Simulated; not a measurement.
`C[S][Zn][S]C` + HBr → `C[S][Zn][Br]` + CH₃SH at 500 K and 1 bar (ligand exchange at a Zn–S bond).

Gas-phase electronic energies from the program, PBE0-D4/def2-TZVP geometries. CBS: MP2 limit from def2 TZ/QZ plus the TZ coupled-cluster correction, frozen cores. This one scheme is used for every species. For Br outer-core shells are correlated without core-valence functions, which leaves a few kJ/mol of doubt a bond. Scalar relativity is left out up to krypton. Each species was taken in one conformer, which may not be the lowest.

```csv
species,CCSD(T)/CBS energy (Eh),H − E (kJ/mol),S (J/(mol·K))
`C[S][Zn][S]C`,-2653.70584,258.0,473.7
HBr,-2573.91920,30.5,213.7
`C[S][Zn][Br]`,-4789.42259,143.9,410.0
CH₃SH,-438.22835,145.1,283.7
```

H − E and S are ideal-gas, rigid-rotor, harmonic terms from PBE0-D4/def2-TZVP, for one conformer and one mirror image of each species. 1 Eh = 2625.50 kJ/mol, R = 8.31446 J/(mol·K).

Problem. By hand: ΔE, ΔH, ΔS and ΔG.

Solution. ΔE = (-4789.42259) + (-438.22835) − (-2653.70584) − (-2573.91920) = -0.02590 Eh = -68.0 kJ/mol. Δ(H − E) = 143.9 + 145.1 − 258.0 − 30.5 = 0.5, so ΔH = -67.5 kJ/mol. ΔS = 410.0 + 283.7 − 473.7 − 213.7 = 6.3 J/(mol·K). ΔG = -67.5 − 500 × (6.3)/1000 = -70.7 kJ/mol.

Problem. By hand: the equilibrium constant, and the temperature at which ΔG would vanish if ΔH and ΔS stayed fixed.

Solution. log₁₀ K = −ΔG/(RT ln 10) = 7.4. ΔH and −TΔS have one sign here, so there is no such temperature.

The number of gas molecules stays the same, so ΔS is small and ΔH decides. A doubt of 5 kJ/mol in ΔE shifts log₁₀ K by 0.5 here. Other conformers and mirror images would add mixing entropy, several J/(mol·K) or more a flexible species. Modes under 60 cm⁻¹, often nearly free rotors, make the harmonic entropy too high. These are equilibria of isolated gas molecules and say nothing of rates. Largest T1 diagnostic: 0.013 (customary marks: 0.02 for closed shells, 0.045 for open ones).

ΔS is within the doubt of such terms, so its sign, and with it that verdict, could turn.

Wall-clock times of runs on species here (2 to 11 atoms): PBE0-D4/def2-TZVP relaxation (4 runs), 2.5 to 57 s each on 2 to 4 threads, plus one NVIDIA H100 GPU for one of the runs; PBE0-D4/def2-TZVP vibrational analysis (4 runs), 3.5 to 90 s each on 2 to 4 threads, plus one NVIDIA H100 GPU for one of the runs. They ran on various AMD EPYC and Intel Xeon processors. The hosts and some GPUs were shared, so the times are rough. The program was a development build.
